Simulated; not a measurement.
Reactions of CH₆Cl₂Si₂ (`Cl[SiH2]C[SiH2]Cl`).

Program: an electronic-structure code. Geometries: PBE0-D4/def2-TZVP. ΔE: electronic, gas phase. CCSD(T)/CBS is the MP2 limit (def2-TZVPP, def2-QZVPP) plus CCSD(T) − MP2 in def2-TZVPP, frozen cores. This one scheme is used for every species. Functionals use def2-TZVPP. def2 core potentials past Kr. For I, Sn outer-core shells are correlated without core-valence functions, which leaves a few kJ/mol of doubt a bond. One conformer a species, not always the lowest.

```
                                                                               reaction  ωB97X-V (kJ/mol)  ωB97M-V (kJ/mol)  CCSD(T)/CBS(def2) (kJ/mol)
    `Cl[SiH2]C[SiH2]Cl` + `CN([SiH3])[SiH3]` → `CN([SiH3])[SiH2]Cl` + `[SiH3]C[SiH2]Cl`               -15               -15                         -15
                                          `Cl[SiH2]C[SiH2]Cl` → `[SiH3]C([SiH3])(Cl)Cl`               354               357                         355
                  `Cl[SiH2]C[SiH2]Cl` + `S[SiH2]Cl` → `Cl[SiH2]S[SiH2]Cl` + `C[SiH2]Cl`               -58               -58                         -59
                    `Cl[SiH2]C[SiH2]Cl` + `[SiH3]SS` → `SS[SiH2]Cl` + `[SiH3]C[SiH2]Cl`                 0                -1                          -1
                                         `Cl[SiH2]C[SiH2]Cl` → `ClC[SiH2]Cl` + `[SiH2]`               422               412                         416
                                  `Cl[SiH2]C[SiH2]Cl` + PH₃ → `P[SiH2]Cl` + `C[SiH2]Cl`               -12               -10                         -12
                      `Cl[SiH2]C[SiH2]Cl` + `[SiH3]S` → `[SiH3]S[SiH2]Cl` + `C[SiH2]Cl`               -60               -60                         -61
                          `Cl[SiH2]C[SiH2]Cl` + `ClCI` → `[SiH3]C[SiH2]Cl` + `ClC(Cl)I`               183               184                         183
                          `Cl[SiH2]C[SiH2]Cl` + `N=CO` → `O/C=N/[SiH2]Cl` + `C[SiH2]Cl`               -58               -58                         -56
`Cl[SiH2]C[SiH2]Cl` + `[NH2][SnH]([F])[Cl]` → `N[SiH2]C[SiH2]Cl` + `[F][SnH]([Cl])[Cl]`               -27               -28                         -25
```

Largest T1 diagnostic: 0.014, for `[SiH2]`.

Wall-clock times of runs on species here (3 to 13 atoms): PBE0-D4/def2-TZVPP single point (23 runs), 0.25 to 13 s each on 2 to 4 threads; CCSD(T)/def2-QZVPP single point (3 runs), 2.1 s to 9.2 min each on 2 threads; MP2/def2-QZVPP single point (20 runs), 3.1 to 45 s each on 2 to 4 threads, plus one NVIDIA H100 GPU for 2 of the runs; PBE0-D4/def2-TZVP vibrational analysis (18 runs), 0.9 s to 4 min each on 2 to 4 threads, plus one NVIDIA H100 GPU for one of the runs. They ran on various AMD EPYC, Arm Neoverse and Intel Xeon processors (where recorded). Some hosts and some GPUs were shared with other jobs. The program was a development build.
